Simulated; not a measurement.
Correlation energies from several functionals, in hartree. Species: Ba [Xe] 6s2; Fr+ [Rn]; Zn+ [Ar] 3d10 4s1. All-electron calculation, non-relativistic Kohn-Sham, PBE, spin-polarised, spherical densities, point nucleus. Program: a radial shooting solver on a logarithmic mesh with Libxc functionals. Every spin shell is full or empty, so the densities are truly spherical. Functionals are evaluated on that one density, not self-consistently.

| functional | Ba | Fr+ | Zn+ |
|---|---|---|---|
| PW92 | -5.3562 | -9.0607 | -2.6072 |
| Wigner | -2.9696 | -4.6569 | -1.5241 |
| Chachiyo | -5.2879 | -8.9643 | -2.5672 |
| PBE | -3.0091 | -5.3616 | -1.3756 |
| PW91 | -3.2492 | -5.7486 | -1.4945 |
| TPSS | -3.0117 | -5.3592 | -1.3778 |
| revTPSS | -3.0496 | -5.4037 | -1.3991 |
| r2SCAN | -3.0357 | -5.4028 | -1.3992 |
| B95 | -3.6881 | -6.6693 | -1.6468 |

Run times: 3 timed runs behind this took 0.17 to 0.29 s of wall time each, on one thread (processor not recorded).
